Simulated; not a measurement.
Isolated molecules relaxed with PBE0-D4/def2-TZVP; ΔE leaves out vibrations. CCSD(T)/CBS is the MP2 limit (def2-TZVPP, def2-QZVPP) plus CCSD(T) − MP2 in def2-TZVPP, frozen cores. This one scheme is used for every species. DFT in def2-TZVPP. B3LYP here is the variant with VWN-RPA as its local correlation; programs differ in this. For Se outer-core shells are correlated without core-valence functions, which leaves a few kJ/mol of doubt a bond. Scalar relativity is left out up to krypton. Each species was taken in one conformer, which may not be the lowest.

`OC1([SeH])CC1` + PH₃ → `P[SeH]` + `OC1CC1`  (ligand exchange at the Se–C bond)

| level | ΔE (kcal/mol) | difference from CCSD(T)/CBS |
| --- | --- | --- |
| PBE-D4 | -11.6 | -0.3 |
| r2SCAN-D4 | -11.7 | -0.4 |
| PBE0-D4 | -12.4 | -1.1 |
| B3LYP-D4 | -11.9 | -0.6 |
| ωB97X-V | -11.3 | 0.0 |
| ωB97M-V | -11.5 | -0.2 |
| B2PLYP | -12.0 | -0.7 |
| PBE | -12.6 | -1.3 |
| r2SCAN | -12.0 | -0.7 |
| PBE0 | -13.3 | -2.0 |
| B3LYP | -13.4 | -2.1 |
| HF/def2-TZVPP | -14.7 | -3.4 |
| MP2/def2-TZVPP | -9.5 | 1.8 |
| SCS-MP2/def2-TZVPP | -10.1 | 1.2 |
| CCSD/def2-TZVPP | -10.7 | 0.6 |
| CCSD(T)/def2-TZVPP | -9.9 | 1.4 |
| HF/def2-QZVPP | -14.9 | -3.6 |
| MP2/def2-QZVPP | -10.4 | 0.9 |
| SCS-MP2/def2-QZVPP | -10.9 | 0.4 |
| HF/CBS(def2) | -14.9 | -3.6 |
| MP2/CBS(def2) | -10.9 | 0.4 |
| CCSD/CBS(def2) | -12.0 | -0.7 |
| CCSD(T)/CBS | -11.3 | 0 |

Largest T1 diagnostic among the species: 0.013.

The D4 term adds +1.5 kcal/mol with B3LYP and +0.8 kcal/mol with PBE0; it sums over pairs of atoms, weighted by their polarisabilities, and B3LYP, whose exchange is more repulsive, gets the larger term. In def2-TZVPP, CCSD(T) changes the Hartree–Fock value by +4.8 kcal/mol (the triples alone add +0.7 kcal/mol) and MP2 changes it by +5.1 kcal/mol.

CCSD(T)/CBS has its own doubt, a few kJ/mol and more with outer-core shells, so smaller differences from it don't rank the levels.

Wall-clock times of runs on species here (4 to 11 atoms): PBE0-D4/def2-TZVPP single point (4 runs), 0.65 to 3.8 s each; r2SCAN-D4/def2-TZVPP single point (4 runs), 1.6 to 5.5 s each; B97M-V/def2-TZVPP single point (3 runs), 2.4 to 4.3 s each; MP2/def2-QZVPP single point (3 runs), 8.5 to 32 s each; PBE0-D4/def2-TZVP relaxation (4 runs), 2.5 to 33 s each; PBE0-D4/def2-TZVP vibrational analysis (3 runs), 8.5 to 50 s each. They ran on 2 to 4 threads of various Arm Neoverse and Intel Xeon processors (where recorded). Some hosts were shared, so the times are rough. The program was a development build.
